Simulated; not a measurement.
All-electron atom: Sg III in [Rn] 5f14 6d2.5 7s1 6f0.5 (fractional occupations, a model configuration).

All-electron calculation, Dirac Kohn-Sham, LDA (Slater exchange, Perdew-Wang correlation), spin-unpolarised, spherical densities, finite nucleus; open shells are shared between the two j in proportion to 2j + 1; Fermi nuclear charge, rms radius 5.97 fm (estimated from 0.836 A^(1/3) + 0.57 fm). Program: a radial shooting solver on a logarithmic mesh with Libxc functionals.

Energy parts (eV):
total: -1108178.29
kinetic: 1494021.33
electron-nucleus: -2986334.28
Hartree: 400691.11
exchange-correlation: -16556.44

Orbitals (lengths in bohr, moments of r in powers of bohr):
orbital      occ.  eigenvalue (eV)       <r^4>  small-component weight
1s1/2           2        -165020.9   8.846e-08                1.79e-01
2s1/2           2        -32671.45  0.00001103                4.35e-02
2p1/2           2        -31750.11   5.931e-06                4.40e-02
2p3/2           4        -23787.92  0.00001510                3.45e-02
3s1/2           2        -8623.701   0.0003939                1.52e-02
3p1/2           2        -8181.192   0.0003222                1.53e-02
3p3/2           4        -6280.728   0.0006326                1.24e-02
3d3/2           4        -5583.314   0.0003854                1.24e-02
3d5/2           6        -5236.546   0.0004607                1.17e-02
4s1/2           2        -2392.447    0.007515                5.83e-03
4p1/2           2        -2180.579    0.007336                5.74e-03
4p3/2           4        -1651.176     0.01322                4.66e-03
4d3/2           4        -1318.162     0.01281                4.44e-03
4d5/2           6        -1227.899     0.01486                4.20e-03
4f5/2           6        -789.0325     0.01286                3.85e-03
4f7/2           8        -763.1232     0.01378                3.76e-03
5s1/2           2        -596.3292      0.1148                2.13e-03
5p1/2           2        -504.8384      0.1285                2.02e-03
5p3/2           4        -359.6497      0.2346                1.59e-03
5d3/2           4        -225.9326      0.3351                1.35e-03
5d5/2           6        -204.8489      0.3961                1.26e-03
6s1/2           2        -111.3867       2.428                5.57e-04
6p1/2           2         -81.6127       3.532                4.68e-04
6p3/2           4         -56.0784       7.712                3.18e-04
5f5/2           6         -52.6947       1.349                8.04e-04
5f7/2           8         -48.9739       1.527                7.67e-04
6d3/2           1         -23.9804       30.78                1.63e-04
7s1/2           1         -23.9283       82.90                9.71e-05
6d5/2         1.5         -22.1269       38.62                1.45e-04
7p1/2           0         -17.4661       158.3                7.11e-05
7p3/2           0         -14.1120       311.4                5.27e-05
7d3/2           0          -7.8936        1457                2.74e-05
7d5/2           0          -7.6255        1665                2.60e-05
6f5/2    0.214286          -5.9481        1764                1.59e-05
6f7/2    0.285714          -5.9172        1815                1.58e-05
7f5/2           0          -3.3133       20400                9.48e-06
7f7/2           0          -3.2939       20900                9.44e-06

The highest occupied level is 6f7/2 at -5.917 eV. The configuration is held as typed, so some empty levels lie below it. The density falls to 0.001 e/bohr^3 at r = 4.24 bohr. Summed over all electrons, <r^2> = 74.31 bohr^2, which gives a Langevin (diamagnetic) susceptibility term of -58.9 x 10^-6 cm^3/mol. The electron density at the nucleus is 2.043e+07 e/bohr^3.

Run time: the calculation behind this took 0.28 s of wall time on one thread (processor not recorded).
